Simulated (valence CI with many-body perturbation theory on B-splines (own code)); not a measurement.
Results of a calculation; reference values are marked as such.
Es⁸⁴⁺: what the settings do

Level of theory: valence CI with perturbative core correlation (CI+MBPT): five valence electrons over a frozen Dirac-Fock core [Ne], radial functions for each j: 6 s, 6 p, 5 d, 3 f, 1 g, with the one-electron correlation potential Σ1 (screened to all orders), the two-electron term Σ2, the three-electron term Σ3, Breit, model QED; selected single and double excitations, second order for the rest (own B-spline code, finite nucleus).

No measured spectrum was set against this ion. As an estimate, large intervals hold to a few tenths of a per cent, small ones and those within an open d or f shell to about a per cent. Among the levels kept, up to 830 cm⁻¹ of a level comes from second order outside the variational space, and about a tenth of that is noise between levels of different J, which matters for small intervals.

The reference run has the lowest level (3s^2 3p1/2^2 3p3/2) J=3/2 and an ionisation energy of 12109.2 eV. Its largest variational space holds 10000 state functions.

Levels are named by their leading jj configuration (3d3/2^4 stands for four electrons in 3d with j = 3/2), which in mixed levels can hold well under half, so a name can repeat and another be missing. Letters in brackets count levels of one name in rising energy.

Changed runs:
A. scale of Σ1 1 → 0; scale of Σ2 1 → 0; three-electron term on → off
B. cutoff of virtual states (hartree) 19602 → 26400
C. QED terms on → off
D. highest l in the core sums 6 → 1 (bad on purpose)

Excitation energies of the reference run in cm⁻¹, and shifts in cm⁻¹:

```
                             Level  Reference      A        B       C      D
        (3s^2 3p1/2^2 3d3/2) J=3/2    2707800  +8075      +33  +28431  +3916
        (3s^2 3p1/2^2 3d5/2) J=5/2    5378580  +7943      +34  +22661  +3831
        (3s^2 3p1/2 3p3/2^2) J=3/2   12047300  -6976      +50   -3004  -1345
        (3s^2 3p1/2 3p3/2^2) J=5/2   12170500  -6321      +50   -2903  -1118
        (3s^2 3p1/2 3p3/2^2) J=1/2   12357000  -5725      +50   -2820   -998
        (3s 3p1/2^2 3p3/2^2) J=5/2   14353300  -3226      +84  +93463   -544
(3s^2 3p1/2 3p3/2 3d3/2) J=3/2 [a]   14602100   -907      +83  +52660  +1548
        (3s 3p1/2^2 3p3/2^2) J=1/2   14691000  -1417      +83  +60028   +805
(3s^2 3p1/2 3p3/2 3d3/2) J=5/2 [a]   14704700   +435      +82  +27107  +2769
(3s^2 3p1/2 3p3/2 3d3/2) J=1/2 [a]   14763400   +515      +83  +47729  +2587
(3s^2 3p1/2 3p3/2 3d3/2) J=3/2 [b]   14784700  +1003      +83  +43621  +2799
    (3s^2 3p1/2 3p3/2 3d3/2) J=7/2   14836800   +848      +82  +25346  +2962
            Ionisation energy (eV)    12109.2   -0.6  +0.0039    +3.0  -0.31
```

Time and hardware: 5 timed runs behind this took 23 to 28 s of wall time each (median 28 s), on one thread of Arm Neoverse N1. The hosts were shared, so the times are rough.
